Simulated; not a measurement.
Problem. Th5+, 85 electrons, occupied as [Hg] 6p5 (the NIST ground configuration). All-electron calculation, scalar-relativistic Kohn-Sham, PBEsol, spin-polarised, spherical densities, point nucleus; open shells are filled with parallel spins first (spin-orbit coupling, left out, can overturn this in heavy ions). Program: a radial shooting solver on a logarithmic mesh with Libxc functionals. Some entries of the table are withheld. Estimate them.

| orbital | occ. | eigenvalue (eV) | <r> (bohr) |
|---|---|---|---|
| 1s up | 1 | -110076.4 | 0.01409 |
| 1s down | 1 | -110076.4 | 0.01409 |
| 2s up | 1 | -20451.38 | 0.05919 |
| 2s down | 1 | -20451.36 | 0.05919 |
| 2p up | 3 | -17115.76 | 0.05487 |
| 2p down | 3 | -17115.72 | 0.05487 |
| 3s up | 1 | -5161.646 | 0.1527 |
| 3s down | 1 | -5161.618 | 0.1527 |
| 3p up | 3 | -4230.866 | 0.1565 |
| 3p down | 3 | -4230.835 | 0.1565 |
| 3d up | 5 | -3398.048 | 0.1422 |
| 3d down | 5 | -3398.018 | 0.1422 |
| 4s up | 1 | -1333.300 | 0.3317 |
| 4s down | 1 | -1333.255 | 0.3317 |
| 4p up | 3 | -1029.102 | 0.3566 |
| 4p down | 3 | -1029.054 | 0.3566 |
| 4d up | 5 | -714.4091 | 0.3707 |
| 4d down | 5 | -714.3566 | 0.3707 |
| 4f up | 7 | -377.4075 | 0.3702 |
| 4f down | 7 | -377.3524 | 0.3701 |
| 5s up | 1 | -330.8649 | 0.6966 |
| 5s down | 1 | -330.7498 | 0.6966 |
| 5p up | 3 | -237.9948 | (1) |
| 5p down | 3 | -237.8789 | (2) |
| 5d up | 5 | -138.1557 | 0.9259 |
| 5d down | 5 | -137.9692 | 0.9246 |
| 6s up | 1 | -91.7694 | (3) |
| 6s down | 1 | -91.0038 | (4) |
| 6p up | 3 | -67.5889 | 1.764 |
| 6p down | 2 | -66.7233 | 1.765 |

Solution. 
(1) 5p up <r> (bohr): 0.7840
(2) 5p down <r> (bohr): 0.7838
(3) 6s up <r> (bohr): 1.497
(4) 6s down <r> (bohr): 1.495

Timing: the calculation behind this took 0.34 s of wall time on one thread (processor not recorded).
